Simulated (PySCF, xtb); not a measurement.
CH3ClF2OSi, SMILES F[Si](Cl)(CO)F. The values are those of a single conformer.

Harmonic wavenumbers (cm⁻¹) from xtb with GFN2-xTB at its own minimum, in rising order: 42, 98, 140, 176, 217, 238, 327, 362, 509, 730, 774, 852, 881, 1064, 1123, 1282, 1328, 1452, 2876, 2974, 3547.

Question: What does PBE-D3(BJ)/def2-SVP (PySCF 2.14.0) give at its own minimum? (An estimate is asked for; the answer gives what the named calculation found.)

Answer: 78, 116, 176, 216, 263, 283, 371, 401, 507, 705, 758, 881, 946, 1053, 1133, 1249, 1346, 1394, 2901, 3019, 3663. Paired by order, the mean absolute difference is 36 cm⁻¹ and the zero-point energies are 30.0 and 30.7 kcal/mol.
